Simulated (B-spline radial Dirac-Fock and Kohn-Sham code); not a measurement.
## Core-level shifts of bohrium with charge state

Calculated with an atomic code on a B-spline grid, using relaxed Dirac-Fock hole states (ΔSCF) with Breit and QED corrections and a finite nucleus. Each ion is free and in its tabulated ground configuration. No correlation.

Reference: Bh⁷⁴⁺, [Ar] 3d10 4s2 4p3, with K (1s) 174063.9 eV, L1 (2s) 38922.0 eV, L3 (2p3/2) 29581.4 eV, M1 (3s) 13890.1 eV, M3 (3p3/2) 11345.6 eV, Kα1 (K-L3) 144482.6 eV, Kβ1 (K-M3) 162718.4 eV. Shifts from it, in eV (a dash: the subshell is empty, belongs to an open shell averaged over j, or its hole state is left out as unreliable):

| ion | configuration | K (1s) | L1 (2s) | L3 (2p3/2) | M1 (3s) | M3 (3p3/2) | Kα1 | Kβ1 |
| --- | --- | --- | --- | --- | --- | --- | --- | --- |
| Bh⁷⁵⁺ | [Ar] 3d10 4s2 4p2 | +159.1 | +141.2 | +139.2 | +122.2 | +119.1 | +19.92 | +39.97 |
| Bh⁷⁶⁺ | [Ar] 3d10 4s2 4p1 | +319.5 | +283.3 | +279.3 | +245.2 | +238.9 | +40.15 | +80.54 |
| Bh⁷⁷⁺ | [Ar] 3d10 4s2 | +481.1 | +426.4 | +420.4 | +368.8 | +359.4 | +60.69 | +121.70 |
| Bh⁷⁸⁺ | [Ar] 3d10 4s1 | +644.3 | +569.3 | +567.1 | – | +485.6 | +77.16 | +158.71 |
| Bh⁷⁹⁺ | [Ar] 3d10 | +816.2 | +718.3 | +714.7 | +620.1 | +612.4 | +101.44 | +203.79 |
| Bh⁸⁰⁺ | [Ar] 3d9 | ? | ? | ? | ? | ? | ? | ? |
| Bh⁸¹⁺ | [Ar] 3d8 | +1358.7 | +1244.6 | +1235.6 | +1022.7 | +992.4 | +123.02 | +366.26 |

Question: Give the missing shifts for Bh⁸⁰⁺.

Answer: K (1s) +1086.1, L1 (2s) +980.3, L3 (2p3/2) +974.1, M1 (3s) +820.7, M3 (3p3/2) +801.7, Kα1 +112.06, Kβ1 +284.41 (eV).

Over this range K (1s) moves by +1358.7 eV and Kα1 by +123.0 eV: a line is a difference of two levels that shift in the same direction.
